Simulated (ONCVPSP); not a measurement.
**Which change was made? (Th, ONCV)**

```json
{
 "Element": "Th (Z = 90)",
 "Generator": "ONCVPSP 4.0.1",
 "Type": "optimised norm-conserving Vanderbilt (ONCV)",
 "Functional": "PBE",
 "Relativity": "scalar-relativistic",
 "Frozen core": "[Xe] 4f14 5d10",
 "Valence charge": "12",
 "Reference configuration": "6s2 6p6 6d2 7s1 (charge +1)",
 "Partial waves": "6s+7s: rc 2.70 bohr, ncon 4, nbas 7, qcut 4.4 1/bohr, 2 projectors; 6p: rc 2.10 bohr, ncon 3, nbas 8, qcut 4.4 1/bohr, 2 projectors, debl 1.8 Ha; 6d: rc 2.60 bohr, ncon 4, nbas 9, qcut 3.3 1/bohr, 2 projectors, debl 3.7 Ha; f scattering state at 0.2 Ha: rc 2.90 bohr, ncon 4, nbas 8, qcut 4.3 1/bohr, 3 projectors, debl 2.5 Ha",
 "Local potential": "polynomial inside 2.05 bohr (lpopt 5, dvloc0 -1 Ha)",
 "Core correction": "Teter function, fcfact 4.75, rcfact 1.4"
}
```

In the f channel the program set the typed energies aside and used -0.360, 2.140, 4.640 Ha.

Cutoffs, loose and tight: the cutoffs (Ha) at which the residual kinetic energy of the hardest occupied pseudo-wave falls to 1 and 0.1 mHa per electron. They do not see the model core or the augmentation charge, which bear on the density cutoff. Test errors are all-electron minus pseudo excitation energies from the reference, over the configurations 6s2 6p6 6d2 7s2; 6s2 6p6 6d2 7s0; 6s2 6p6 6d1 7s0; 6s2 6p6 6d3 7s0; variants that change the core or the reference have their own tests.

The base gives: outcome: generated, projector energies reset by the program; cutoff, loose: 8.8 Ha; cutoff, tight: 36 Ha; bound ghosts: none; GHOST(+) flags above zero: p; largest test error (meV): -16.

(1) After one change the result is: outcome: failed: ERROR pspot: first pseudo wave function has node, program will stop. Which change was it?
A. s: qcut 5.8; p: qcut 5.8; d: qcut 4.4; f: qcut 5.7
B. f: qcut 2.7
C. p: ncon 5, nbas 10

Results:

(1) B. The others give: p: ncon 5, nbas 10 → outcome: generated, projector energies reset by the program; cutoff, loose: 16 Ha; cutoff, tight: 68 Ha; bound ghosts: none; GHOST(+) flags above zero: none; largest test error (meV): -16 | s: qcut 5.8; p: qcut 5.8; d: qcut 4.4; f: qcut 5.7 → outcome: generated, projector energies reset by the program; cutoff, loose: 12 Ha; cutoff, tight: 14 Ha; bound ghosts: none; GHOST(+) flags above zero: s; largest test error (meV): -13.

Time and hardware: 4 timed runs behind this (1 unconverged or failed) lasted 2.1 to 5.5 s of wall time each, on one thread (processor not recorded).
